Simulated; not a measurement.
Co+, configuration [Ar] 3d8. All-electron calculation, scalar-relativistic Kohn-Sham, SCAN, spin-unpolarised, spherical densities, finite nucleus; meta-GGA in the generalised Kohn-Sham scheme; Fermi nuclear charge, rms radius 3.7875 fm. Program: a radial shooting solver on a logarithmic mesh with Libxc functionals.

Normalised radial functions P(r) = r R(r), r in bohr:

r	2s	2p	3p
0.007247	0.5215	0.0302	0.0112
0.01047	0.6814	0.0594	0.0219
0.01525	0.8542	0.1165	0.0430
0.02204	0.9904	0.2199	0.0810
0.03209	1.0137	0.4050	0.1487
0.04637	0.8062	0.6974	0.2542
0.067	0.2602	1.1130	0.3991
0.09758	-0.6405	1.6082	0.5537
0.141	-1.5876	1.9861	0.6157
0.2037	-2.0803	1.9996	0.4418
0.2967	-1.7483	1.5042	-0.0732
0.4286	-0.9127	0.7703	-0.7481
0.6243	-0.2554	0.2272	-1.1712
0.902	-0.0338	0.0340	-1.0347
1.303	-0.0015	0.0019	-0.5732
1.898	0.0000	0.0000	-0.1890
2.743	0.0000	0.0000	-0.0334
3.994	0.0000	0.0000	-0.0023

2s: eigenvalue -911.56 eV, 1 radial node at r = 0.0756 bohr, <r> = 0.255 bohr, 90 % of the charge inside 0.395 bohr. 2p: eigenvalue -779.43 eV, 0 radial nodes, <r> = 0.225 bohr, 90 % of the charge inside 0.368 bohr. 3p: eigenvalue -71.084 eV, 1 radial node at r = 0.284 bohr, <r> = 0.823 bohr, 90 % of the charge inside 1.27 bohr.

The run behind this took 0.08 s (wall time) on one thread (processor not recorded).
